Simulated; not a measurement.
All-electron atom: the holmium ion Ho19+ in [Kr] 4d10 4f1.5 5s0.5 (fractional occupations, a model configuration).

Calculated with a radial shooting solver on a logarithmic mesh with Libxc functionals: scalar-relativistic Kohn-Sham, PBE, spin-polarised, spherical densities, finite nucleus; open shells are filled with parallel spins first (spin-orbit coupling, left out, can overturn this in heavy ions); Fermi nuclear charge, rms radius 5.2022 fm.

Energy parts (eV):
| part | energy |
|---|---|
| total | -339726.31 |
| kinetic | 367657.52 |
| electron-nucleus | -807725.21 |
| Hartree | 107177.73 |
| exchange-correlation | -6836.35 |

Orbitals (lengths in bohr, moments of r in powers of bohr):
orbital,occ.,eigenvalue (eV),<1/r>
1s up,1,-55987.20,76.04
1s down,1,-55987.09,76.04
2s up,1,-9784.101,17.68
2s down,1,-9784.002,17.68
2p up,3,-8725.392,16.38
2p down,3,-8725.302,16.38
3s up,1,-2581.508,6.522
3s down,1,-2580.221,6.524
3p up,3,-2257.832,6.104
3p down,3,-2256.549,6.107
3d up,5,-1847.034,5.784
3d down,5,-1846.040,5.787
4s up,1,-887.5877,2.861
4s down,1,-885.1612,2.860
4p up,3,-776.3682,2.657
4p down,3,-773.9783,2.656
4d up,5,-626.5053,2.424
4d down,5,-624.1017,2.423
4f up,1.5,-461.0424,2.135
4f down,0,-458.4827,2.135
5s up,0.5,-421.6088,1.437
5s down,0,-419.3049,1.436

The highest occupied level is 5s up at -421.61 eV. The configuration is held as typed, so some empty levels lie below it. The spin density at the nucleus is 406.1 e/bohr^3 (1s 1.4, 2s -0.2, 3s -8.4, 4s 3.3, 5s 410.0).

Timing: the run behind this took 0.25 s on one thread (processor not recorded).
